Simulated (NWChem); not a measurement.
```json
[
 {"": "A", "SMILES": "C=C[SiH2]Br", "formula": "C2H5BrSi", "geometry optimised at": "PBE-D3(BJ)/def2-SVP"},
 {"": "B", "SMILES": "C/C=N\\C=O", "formula": "C3H5NO", "geometry optimised at": "PBE0/def2-SVP"},
 {"": "C", "SMILES": "[Be]([I])[CH3]", "formula": "CH3BeI", "geometry optimised at": "PBE0/def2-SVP"},
 {"": "D", "SMILES": "[CH3][Be][SiH3]", "formula": "CH6BeSi", "geometry optimised at": "B3LYP/6-31G* (spherical d)"}
]
```

Q: Rank by dipole moment, lowest first, as NWChem gives it at PBE/def2-TZVP; def2 core potentials past Kr. Flexible species stand in one conformer each, which need not be the lowest.

A: C (0.89 D), D (1.18 D), A (1.96 D), B (3.56 D)
